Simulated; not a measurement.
Values are calculated unless marked as measured or tabulated.
Species: Hg2+. Configuration: [Kr] 4d10 4f14 5s1.75 5p6 5d10 6d0.25 (fractional occupations, a model configuration).

Code: a radial shooting solver on a logarithmic mesh with Libxc functionals. Model: Dirac Kohn-Sham, PW91, spin-unpolarised, spherical densities, finite nucleus; open shells fill j = l - 1/2 first; Fermi nuclear charge, rms radius 5.4648 fm.

Energy parts (eV):
part                       energy
total                  -534891.76
kinetic                 616609.57
electron-nucleus      -1347311.83
Hartree                 206010.57
exchange-correlation    -10200.07

Orbitals (lengths in bohr, moments of r in powers of bohr; r(max) is where P^2 peaks; r(90%) holds 90 % of the orbital's charge):
orbital  occ.  eigenvalue (eV)  r(90%)   r(max)   <1/r>      <r^2>
1s1/2       2        -83025.50  0.0304  0.01022   97.50  0.0003810
2s1/2       2        -14722.30   0.109  0.05937   24.02   0.005741
2p1/2       2        -14131.53  0.0950  0.04361   23.98   0.004053
2p3/2       4        -12183.41   0.107  0.05110   19.41   0.005239
3s1/2       2        -3510.373   0.265   0.1670   8.814    0.03725
3p1/2       2        -3243.061   0.257   0.1558   8.730    0.03392
3p3/2       4        -2811.576   0.279   0.1709   7.537    0.04031
3d3/2       4        -2366.993   0.252   0.1330   7.436    0.03086
3d5/2       6        -2274.531   0.258   0.1372   7.166    0.03259
4s1/2       2        -789.1854   0.573   0.3762   3.734     0.1800
4p1/2       2        -674.3583   0.583   0.3742   3.626     0.1832
4p3/2       4        -570.1412   0.631   0.4053   3.212     0.2154
4d3/2       4        -381.9845   0.660   0.3976   3.011     0.2263
4d5/2       6        -362.5509   0.676   0.4071   2.917     0.2376
4f5/2       6        -120.4138   0.766   0.3642   2.554     0.2767
4f7/2       8        -116.2158   0.777   0.3688   2.518     0.2846
5s1/2    1.75        -139.8714    1.29   0.8281   1.526     0.9113
5p1/2       2        -101.8814    1.40   0.8724   1.401      1.062
5p3/2       4         -83.4799    1.54   0.9513   1.248      1.282
5d3/2       4         -32.1479    2.12    1.134  0.9425      2.262
5d5/2       6         -30.1651    2.21    1.170  0.9064      2.434
6d3/2    0.25          -8.0388    7.07    4.176  0.2593      26.10
6d5/2       0          -7.8971    7.20    4.279  0.2546      27.18

The highest occupied level is 6d3/2 at -8.039 eV. The density falls to 0.001 e/bohr^3 at r = 3.56 bohr. The electron density at the nucleus is 2.323e+06 e/bohr^3. Summed over all electrons, <r^2> = 47.54 bohr^2, which gives a Langevin (diamagnetic) susceptibility term of -37.7 x 10^-6 cm^3/mol.

Time and hardware: the calculation behind this took 0.17 s on one thread of Intel Xeon Platinum 8375C. The host was shared, so the time is rough.
